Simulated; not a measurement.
Reactions of C₂H₄InN, SMILES `C#[C][InH][NH2]`.

Computed with an electronic-structure code on PBE0-D4/def2-TZVP structures; ΔE is electronic, products minus reactants. CBS: MP2 limit from def2 TZ/QZ plus the TZ coupled-cluster correction, frozen cores. This one scheme is used for every species. DFT in def2-TZVPP. B3LYP here is the variant with VWN-RPA as its local correlation; programs differ in this. def2 core potentials past Kr. For As, In outer-core shells are correlated without core-valence functions, which leaves a few kJ/mol of doubt a bond. Scalar relativity is left out up to krypton. Each species was taken in one conformer, which may not be the lowest.

| reaction | B3LYP-D4 (kcal/mol) | PBE0-D4 (kcal/mol) | B2PLYP (kcal/mol) | MP2/CBS(def2) (kcal/mol) | CCSD(T)/CBS(def2) (kcal/mol) |
| --- | --- | --- | --- | --- | --- |
| `C#[C][InH][NH2]` + `CC(=O)Cl` → `C#[C][InH][Cl]` + `CC(N)=O` | -35.3 | -36.6 | -34.8 | -33.4 | -33.8 |
| `C#[C][InH][NH2]` + `BBC` → `CB[BH][InH][NH2]` + `C#C` | 2.2 | 1.3 | 4.1 | 3.5 | 3.0 |
| `C#[C][InH][NH2]` + `CCCl` → `C#CCCCl` + `[NH2][InH2]` | 11.0 | 10.3 | 12.7 | 14.0 | 13.7 |
| `C#[C][InH][NH2]` + `N[AsH][SiH3]` → `C#CN[AsH][SiH3]` + `[NH2][InH2]` | 15.3 | 15.2 | 18.8 | 22.1 | 21.7 |

Largest T1 diagnostic: 0.016, for `[NH2][InH2]`.

Wall-clock times of runs on species here (4 to 13 atoms): PBE0-D4/def2-TZVPP single point (12 runs), 0.4 to 6 s each; PBE0-D4/def2-TZVP vibrational analysis (11 runs), 6 s to 5.2 min each. They ran on 2 to 4 threads of various AMD EPYC and Arm Neoverse processors (where recorded). Some hosts were shared with other jobs. The program was a development build.
